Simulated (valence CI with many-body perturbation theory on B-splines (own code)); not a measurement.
The numbers below are computed, except where a source is named.
## Run record, Cf59+

The program does CI of the valence electrons with many-body perturbation theory for a frozen closed Dirac-Fock core.

Command, and the settings that its task file holds:

```sh
python run_cv.py task.json out
```

```
atom Cf  Z=98  mass_number=251  rms_radius_fm=5.8435
core [Kr]
valence 4s3
avg = 1
basis = S
breit = 1
cap = 10000
capref = 1200
cscale = 1
de = 0.0
dress = 0
eps = 2e-08
extrap = 1
h = 0.27
hh = 1
l2 = 3
lcore = 6
maxit = 60
n2 = 5
natural = 1
nlev = 21
nno = [3, 3, 3, 3, 1]
nroot = 26
nsp = [3, 3, 2, 2, 0]
pt2 = 1
qed = 1
rpa = 1
s1 = 1
s2 = 1
s3 = 1
screen = 1
tol = 2e-05
whole = 1
```

(1) What became of the run, and why?

Answers

(1) It gave no result: a shell was given more electrons than it holds. The program said: "a valence shell holds more than 4l+2 electrons".
